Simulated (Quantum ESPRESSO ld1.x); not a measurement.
Input file for ld1.x (Quantum ESPRESSO 7.5):

```
 &input
    atom='Am',
    iswitch=1,
    rel=1,
    lsd=1,
    dft='SLA-VWN',
    config='[He] 2s2 2p2 3s0 3p0',
    verbosity='high',
    prefix='ld1',
    max_out_wfc=37,
    file_charge='ld1.rho',
 /
```

Output:

```
     Program LD1 v.7.5 starts

     --------------------------- All-electron run ----------------------------

     scalar relativistic calculation

     atomic number is 95.00
     dft =SLA-VWN   lsd =1 sic =0 latt =0  beta=0.20 tr2=1.0E-14
     Exchange-correlation= SLA-VWN
                           (   1   2   0   0   0   0   0)
     mesh =2145 r(mesh) =  99.29777 a.u. xmin = -8.00 dx = 0.00800
     1 Ry =  13.60569312 eV, c = 137.03599908

     n l     nl                  e(Ry)          e(Ha)          e(eV)
     1 0     1S 1( 1.00)  -10087.353043878   -5043.676521939-137245.4299383
     2 0     2S 1( 1.00)   -2510.978859620   -1255.489429810 -34163.6078023
     2 1     2P 1( 2.00)   -2205.333777878   -1102.666888939 -30005.0946156
     3 0     3S 1( 0.00)   -1051.312425605    -525.656212803 -14303.8342392
     3 1     3P 1( 0.00)    -961.813163289    -480.906581645 -13086.1347414
     1 0     1S 2( 1.00)  -10083.075958754   -5041.537979377-137187.2372306
     2 0     2S 2( 1.00)   -2503.797975149   -1251.898987575 -34065.9068919
     2 1     2P 2( 0.00)   -2197.315017568   -1098.657508784 -29895.9938236
     3 0     3S 2( 0.00)   -1049.130844441    -524.565422220 -14274.1523153
     3 1     3P 2( 0.00)    -959.523647648    -479.761823824 -13054.9842942

     final scf error:  9.6E-16 reached in  12 iterations

     Etot =  -30496.894497 Ry,  -15248.447249 Ha, -414931.387735 eV
     Total magnetization:    2.00 Bohr mag.

     Ekin =   40403.956035 Ry,   20201.978018 Ha,  549723.826769 eV
     Encl =  -71646.651373 Ry,  -35823.325687 Ha, -974802.351873 eV
     Eh   =     977.916415 Ry,     488.958208 Ha,   13305.230645 eV
     Exc  =    -232.115575 Ry,    -116.057787 Ha,   -3158.093277 eV

     normalization and overlap integrals

     s(1S/1S) =  1.000000  <r> =   0.0130  <r2> =    0.0002  r(max) =   0.0076
     s(1S/2S) = -0.060329
     s(1S/3S) = -0.028621
     s(2S/2S) =  1.000000  <r> =   0.0531  <r2> =    0.0033  r(max) =   0.0451
     s(2S/3S) = -0.019511
     s(2P/2P) =  1.000000  <r> =   0.0494  <r2> =    0.0030  r(max) =   0.0385
     s(2P/3P) = -0.014742
     s(3S/3S) =  1.000000  <r> =   0.1267  <r2> =    0.0184  r(max) =   0.1208
     s(3P/3P) =  1.000000  <r> =   0.1273  <r2> =    0.0188  r(max) =   0.1208
     s(1S/1S) =  1.000000  <r> =   0.0130  <r2> =    0.0002  r(max) =   0.0076
     s(1S/2S) = -0.060270
     s(1S/3S) = -0.028589
     s(2S/2S) =  1.000000  <r> =   0.0531  <r2> =    0.0034  r(max) =   0.0451
     s(2S/3S) = -0.019452
     s(2P/2P) =  1.000000  <r> =   0.0495  <r2> =    0.0030  r(max) =   0.0388
     s(2P/3P) = -0.014707
     s(3S/3S) =  1.000000  <r> =   0.1269  <r2> =    0.0184  r(max) =   0.1208
     s(3P/3P) =  1.000000  <r> =   0.1276  <r2> =    0.0189  r(max) =   0.1217

     ------------------------ End of All-electron run ------------------------
```

Run on one thread of a shared host, so times are rough (Intel(R) Xeon(R) Processor @ 2.60GHz): 0.59 s of CPU time, 0.82 s wall, 12 iterations on 2145 mesh points.
